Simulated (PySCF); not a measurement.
From one molecule to another.

First species: C2H6N2Si2.
SMILES: `C#C[SiH]1N[SiH2]N1`

Second species: SiH(NMeEt)3, C9H25N3Si.
Cartesian coordinates in Å at the PBE0-D3(BJ)/def2-SVP level; atoms count from 1:
```
atom  x, y, z in Å
Si1    0.004   -0.036    0.249
H2    -0.073   -0.191    1.739
N3     1.671   -0.097   -0.225
C4     2.156   -0.843   -1.354
C5     2.646    0.688    0.500
C6     3.636   -0.135    1.314
H7     2.608   -0.186   -2.126
H8     2.922   -1.591   -1.077
H9     1.324   -1.387   -1.823
H10    3.200    1.345   -0.203
H11    2.106    1.373    1.177
H12    4.347    0.518    1.845
H13    3.106   -0.748    2.059
H14    4.224   -0.812    0.676
N15   -0.689    1.489   -0.197
C16   -0.091    2.410   -1.125
C17   -1.971    1.870    0.354
C18   -1.914    3.023    1.347
H19   -0.749    2.605   -1.996
H20    0.144    3.392   -0.670
H21    0.852    1.992   -1.505
H22   -2.673    2.123   -0.467
H23   -2.410    0.987    0.852
H24   -2.918    3.265    1.728
H25   -1.273    2.765    2.204
H26   -1.507    3.936    0.885
N27   -0.891   -1.335   -0.468
C28   -1.733   -1.183   -1.625
C29   -0.771   -2.672    0.070
C30   -2.021   -3.176    0.781
H31   -1.379   -1.792   -2.481
H32   -2.783   -1.471   -1.432
H33   -1.739   -0.130   -1.943
H34   -0.494   -3.379   -0.739
H35    0.076   -2.688    0.777
H36   -1.873   -4.198    1.162
H37   -2.269   -2.522    1.631
H38   -2.891   -3.196    0.107
```

Levels: CAM-B3LYP/def2-SVPD for HOMO energy, LUMO energy, HOMO–LUMO gap and static isotropic polarisability; TDDFT CAM-B3LYP/def2-SVPD for lowest singlet excitation; TDA CAM-B3LYP/def2-SVPD for lowest triplet excitation (Tamm–Dancoff). Geometries: PBE0-D3(BJ)/def2-SVP. Each structure is a single optimised conformer of the isolated species, non-relativistic unless stated. Electronic properties by PySCF.

(1) Which of the two has the higher S1 energy, and by how much?

(2) Which has the higher HOMO–LUMO gap?

(3) Which of the two has the higher HOMO energy, and by how much?

(4) Which has the higher static isotropic polarisability?

(5) Which of the two has the higher T1 energy, and by how much?

(6) Which has the higher LUMO energy?

## Answers

(1) The second: 5.86 eV against 5.68 eV, a difference of 0.18 eV.

(2) The first: 8.95 eV against 8.42 eV, a difference of 0.53 eV.

(3) The second: -7.21 eV against -8.69 eV, a difference of 1.48 eV.

(4) The second: 160.1 au against 83.4 au, a difference of 76.7 au.

(5) The second: 5.77 eV against 4.79 eV, a difference of 0.98 eV.

(6) The second: 1.21 eV against 0.26 eV, a difference of 0.95 eV.

On the first: S1 lies 3.27 eV below the HOMO–LUMO gap; its leading configuration is HOMO→LUMO, weight 0.92. The principal polarisabilities are 68.0, 74.8 and 107.5 au; their mean is the isotropic value.

On the second: The 10 singlets span 5.86 to 7.00 eV, and their oscillator strengths add up to 0.15. The polarisability is 23.73 Å³ as a volume (1 au = 0.148185 Å³), or 1.40 au for each of the 114 electrons.

Cost: of two timed runs behind this (TDDFT CAM-B3LYP/def2-SVPD; inputs of 12 to 38 atoms), the shorter took 2 min of wall time and the longer 3.4 min, on 1 to 2 threads of AMD EPYC 9R45 or Arm Neoverse V1. The hosts were shared with other jobs, which can slow a run.
